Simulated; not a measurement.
The numbers below are computed, except where a source is named.
Ds, configuration [Rn] 5f14 6d9 7s1 (a chosen configuration; the ground configuration is not known). Level of theory: Dirac Kohn-Sham, PBE, spin-unpolarised, spherical densities, finite nucleus; open shells fill j = l - 1/2 first; Fermi nuclear charge, rms radius 6.05 fm (estimated from 0.836 A^(1/3) + 0.57 fm) (a radial shooting solver on a logarithmic mesh with Libxc functionals). Some entries of the table are withheld. Estimate them.

orbital  occ.  eigenvalue (hartree)  <1/r> (bohr^-1)
1s1/2       2             -6695.397            177.5
2s1/2       2             -1347.921            47.25
2p1/2       2             -1312.734            47.81
2p3/2       4             -953.1647            28.13
3s1/2       2             -358.9596            16.63
3p1/2       2             -341.6832              (1)
3p3/2       4             -255.1390              (2)
3d3/2       4             -227.8797            11.34
3d5/2       6             -212.7446            10.53
4s1/2       2             -101.1630            7.087
4p1/2       2                   (3)            7.011
4p3/2       4                   (4)            5.230
4d3/2       4             -55.09543            5.062
4d5/2       6             -51.06589            4.774
4f5/2       6             -33.75146            4.557
4f7/2       8             -32.57550            4.449
5s1/2       2             -25.50339            3.264
5p1/2       2             -21.77682            3.162
5p3/2       4             -14.89348            2.471
5d3/2       4              -9.45052            2.265
5d5/2       6              -8.46534            2.146
6s1/2       2              -4.29471            1.427
6p1/2       2              -3.00020            1.312
5f5/2       6              -2.12167            1.751
5f7/2       8              -1.92487            1.704
6p3/2       4              -1.66062            1.008
7s1/2       1              -0.29337           0.4813
6d3/2       4              -0.26491           0.7107
6d5/2       5              -0.17685           0.6442
7p1/2       0              -0.08429           0.3492

Answer. 
(1) 3p1/2 <1/r> (bohr^-1): 16.67
(2) 3p3/2 <1/r> (bohr^-1): 11.44
(3) 4p1/2 eigenvalue (hartree): -92.73494
(4) 4p3/2 eigenvalue (hartree): -68.27274

The calculation behind this took 0.21 s (wall time) on one thread (processor not recorded).
